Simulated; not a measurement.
The numbers below are computed, except where a source is named.
Rf2+, configuration [Hg] 5f14 6p4 7s2 6d2 (not the ground configuration). Level of theory: scalar-relativistic Kohn-Sham, r2SCAN, spin-polarised, spherical densities, finite nucleus; open shells are filled with parallel spins first (spin-orbit coupling, left out, can overturn this in heavy ions); meta-GGA in the generalised Kohn-Sham scheme; Fermi nuclear charge, rms radius 5.95 fm (estimated from 0.836 A^(1/3) + 0.57 fm) (a radial shooting solver on a logarithmic mesh with Libxc functionals).

X-ray form factor f0, the Fourier transform of the density (f0(0) = 102):

| sin(theta)/lambda (1/angstrom) | f0 (electrons) |
|---|---|
| 0.05 | 100.849 |
| 0.1 | 97.757 |
| 0.15 | 93.515 |
| 0.2 | 88.839 |
| 0.25 | 84.130 |
| 0.3 | 79.548 |
| 0.4 | 71.001 |
| 0.5 | 63.520 |
| 0.6 | 57.215 |
| 0.8 | 47.627 |
| 1 | 40.840 |
| 1.25 | 34.593 |
| 1.5 | 29.620 |
| 2 | 21.762 |

Run time: the run behind this took 0.45 s on one thread (processor not recorded).
